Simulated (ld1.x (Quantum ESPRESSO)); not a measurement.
## Pu (Z = 94) ultrasoft: all-electron and pseudo phase curves

* Element: plutonium (Pu)
* Generator: ld1.x (Quantum ESPRESSO) 7.5
* Type: ultrasoft
* Functional: PBEsol
* Relativity: scalar-relativistic
* Frozen core: [Xe] 4f14 5d10
* Valence charge: 16
* Reference configuration: 5f6 6s2 6p6 6d0 7s2 7p0
* Partial waves: 6s (bound): rcut 1.80, rcutus 2.10 bohr; 7s (bound): rcut 1.80, rcutus 2.10 bohr; 6p (bound): rcut 2.40, rcutus 3.15 bohr; 7p (bound, empty): rcut 2.40, rcutus 3.15 bohr; 6d (bound, empty): rcut 3.90, rcutus 4.40 bohr; 6d channel at 0.55 Ry: rcut 3.90, rcutus 4.40 bohr; 5f (bound): rcut 1.40, rcutus 1.70 bohr; 5f channel at 0.3 Ry: rcut 1.40, rcutus 1.70 bohr
* Local potential: all-electron potential smoothed inside 1.45 bohr (lloc = -1)
* Core correction: a·sin(br)/r model core inside 1.30 bohr
* Augmentation charge: built from norm-conserving waves at rcut, not smoothed further

The phase is arctan(r·u′/u) with u = r·R(r), unwrapped; energies in Ry, scanned from -6 to 5 Ry. A pole is an energy at which the radial function vanishes at the test radius. The pseudo phase is shifted by a multiple of π to meet the all-electron one at the reference energy, and phase errors are pseudo minus all-electron; the curves can meet again beyond the range given. Levels narrower than the energy grid can be missing from the lists of poles.

**Question.** For each channel, where are the poles, and over which energies does the pseudopotential scatter like the atom?

**Answer.**

| channel | radius (bohr) | reference energy (Ry) | poles, all-electron | poles, pseudo | unbroken range about the reference energy with phases within 0.05 rad | phase error 1 Ry above the reference energy (rad) |
| --- | --- | --- | --- | --- | --- | --- |
| s | 4.77 | -0.29 | -3.61, 0.07, 2.58 | -3.97, -3.69, 0.24, 2.97 | not even at the reference energy | +0.136 |
| p | 4.77 | -0.07 | -1.65, 0.75, 3.56 | -1.71, 1.46 | not even at the reference energy | +0.159 |
| d | 4.77 | -0.10 | 0.07, 1.93 | -0.03, 0.03, 4.86 | not even at the reference energy | -1.343 |
| f | 4.77 | -0.15 | -0.14, 1.44, 3.80 | -0.21, 1.39, 3.74 | not even at the reference energy | -0.078 |

An occupied level of the Bessel-basis test differs from the generator's by 1.17 Ry, so cutoffs and ghosts were not judged. Its overlap operator is not positive definite in a basis up to 400 Ry (lowest eigenvalue p -0.71, d -5.09), so the file is unfit for use: the generalised eigenproblem breaks down once the basis is large enough, and its test numbers describe a broken file. The potential misses its own reference levels by up to 1.0 eV, so it is not fit for use.

Phases in the p channel:

```
E (Ry)  all-electron  pseudo
 -6.00         1.483   1.483
 -5.74         1.481   1.481
 -5.48         1.479   1.479
 -5.22         1.477   1.476
 -4.96         1.474   1.474
 -4.70         1.471   1.471
 -4.44         1.468   1.468
 -4.18         1.465   1.464
 -3.92         1.461   1.461
 -3.66         1.457   1.456
 -3.40         1.452   1.452
 -3.14         1.447   1.446
 -2.88         1.441   1.440
 -2.62         1.434   1.433
 -2.36         1.425   1.424
 -2.10         1.414   1.413
 -1.84         1.398   1.393
 -1.58        -1.732  -1.744
 -1.32        -1.768  -1.770
 -1.06        -1.799  -1.800
 -0.80        -1.845  -1.844
 -0.54        -1.931  -1.918
 -0.28        -2.150  -1.990
 -0.02        -3.198  -2.391
  0.24        -4.365  -3.640
  0.50        -4.612  -4.340
  0.76        -4.716  -4.540
  1.02        -4.787  -4.630
  1.28        -4.861  -4.684
  1.54        -4.976  -4.723
  1.80        -5.296  -4.755
  2.06        -6.786  -4.786
  2.32        -7.518  -4.820
  2.58        -7.685  -4.862
  2.84        -7.758  -4.924
  3.10        -7.802  -5.037
  3.36        -7.834  -5.331
  3.62        -7.860  -6.430
  3.88        -7.885  -7.341
  4.14        -7.910  -7.580
  4.40        -7.941  -7.678
  4.66        -7.985  -7.732
  4.92        -8.063  -7.766
```

The calculation behind this took 7.2 s of wall time on one thread (processor not recorded).
